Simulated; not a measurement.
Results at the PBE0-D4/def2-TZVP geometry: size of the dipole moment (B3LYP/def2-TZVPP) 1.17 D; HOMO energy (ωB97M-V/def2-TZVPP) -10.36 eV; LUMO energy (ωB97M-V/def2-TZVPP) 1.80 eV.

Each molecule was computed in one conformer, which needn't be the lowest.

(1) Which molecule gave them?
A. `CBSCC`
B. `CC1=CC1F`
C. `N[C@@H](F)[Si@@H](O)F`
D. `N[SiH](F)OCF`

## Answers

(1) C. The others give `CBSCC`: 1.21, -9.59, 1.30; `CC1=CC1F`: 2.58, -10.20, 2.25; `N[SiH](F)OCF`: 2.47, -10.63, 2.24.

B3LYP here is the variant with VWN-RPA as its local correlation; programs differ in this.

Wall-clock time of a run on species here: PBE0-D4/def2-TZVP vibrational analysis, 2.4 min. It ran on 2 threads of Arm Neoverse V2. Shared host; development build.
